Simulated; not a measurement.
# Ligand exchange: C2H5Br + GeH2(CH3)Cl → C2H5Cl + GeH2(CH3)Br

Species: C2H5Br (bromoethane) `CCBr`, singlet; GeH2(CH3)Cl, singlet; C2H5Cl (chloroethane) `CCCl`, singlet; GeH2(CH3)Br, singlet. The partners trade Br for Cl: C–Br and Ge–Cl bonds give way to C–Cl and Ge–Br.

Shapes, held fixed at every level: PBE0-D4/def2-TZVP. Programs: an electronic-structure code. The zero-point and thermal change to 298 K, harmonic and unscaled (PBE0-D4/def2-TZVP), is +0.6 kJ/mol.

```
               level                    kind  ΔH(298 K) (kJ/mol)  less CCSD(T)/def2-TZVPP core time (sum over the molecules)
         HF/def2-SVP            Hartree–Fock                +0.1                     -2.2                                  –
    SPW92/def2-TZVPP                     LDA                -2.5                     -4.8                               10 s
   PBE-D4/def2-TZVPP                     GGA                -0.9                     -3.2                               20 s
r2SCAN-D4/def2-TZVPP                meta-GGA                -0.3                     -2.6                               42 s
  PBE0-D4/def2-TZVPP           global hybrid                -1.9                     -4.2                               25 s
  wB97X-V/def2-TZVPP  range-separated hybrid                -0.7                     -3.0                               65 s
        MP2/def2-SVP     perturbation theory                -2.1                     -4.4                                  –
  CCSD(T)/def2-TZVPP   coupled cluster or CI                +2.3                      0.0                            9.2 min
```

The highest level, CCSD(T)/def2-TZVPP, gives ΔH(298 K) = +2.3 kJ/mol; the levels span -2.5 to +2.3. That is about zero within the method's error. They disagree on the sign: 2 of 8 are positive. The column of differences is taken from that level and isn't an error. No measured value is set beside it here. Relativity is left out for Br, Ge unless named. Correlated rows may include outer-core shells of Br, Ge, which these sets cover unevenly. Core time is wall time times threads, on shared x86 and Arm servers, and rough.

Time and hardware: 32 timed runs behind this (inputs of 8 atoms) took 0.85 s to 1.7 min of wall time each (median 3.8 s), on 2 to 4 threads of Arm Neoverse V1 or Arm Neoverse V2 (where recorded). For example: PBE-D4/def2-TZVPP single point (4 runs), 1.7 to 2.7 s each; CCSD(T)/def2-SVP single point (4 runs), 1.2 to 4.4 s each; wB97X-V/def2-TZVPP single point (4 runs), 6 to 9 s each; PBE0-D4/def2-TZVP vibrational analysis (4 runs), 60 s to 1.7 min each. The times give a sense of scale, and aren't a controlled comparison. Some hosts were shared, so the times are rough. The program was a development build.
